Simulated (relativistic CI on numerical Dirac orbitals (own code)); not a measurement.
Radial Dirac CI calculation of C3+.

Command:

```sh
python run_levels.py task.json out
```

Input:

```
atom C  Z=6  charge=3  electrons=3
nucleus A=12  rms_radius_fm=2.4702
hamiltonian dirac-coulomb  breit=on  qed=on  c_scale=1
orbitals kli  potential=per-configuration
slater_scale -1
correlation none
mixing on
grid step=0.0125 r_max=19.8
scf mixing=0.4 start=green max_iterations=65 tolerance=2e-08 node_fill=0.05
configurations
  [He] 2s
end
```

Output:

```
SCF 1: [He] 2s
 iter      energy (Ha)   residual   last orbital (Ha)
    1       -34.562801   6.50e-01     -2.87640
    2       -34.682210   3.75e-01     -2.64449
    3       -34.741325   8.51e-03     -2.37198
    4       -34.741347   3.96e-03     -2.36386
    5       -34.741360   2.12e-05     -2.36005
    6       -34.741360   2.18e-06     -2.36007
    7       -34.741360   1.94e-07     -2.36007
    8       -34.741360   1.41e-09     -2.36007
orbital energies (Ha): 1s -12.7108  2s -2.3601
configuration averages (Ha): Dirac-Coulomb, Breit, QED
  2s                             -34.741360    0.002582    0.001652
levels: no., configuration, term, J, E (cm-1), weight
   1 2s                     2S   1/2              0.0  1.00
lowest total energy -34.737126 Ha
end: converged
```

Against the reference input this run has: Slater scale -1. The reference run ends at -34.737126 Ha with Breit and QED terms. The iteration limit was 65 against 150. The change (Slater scale -1) leaves the energy and the levels as they were.
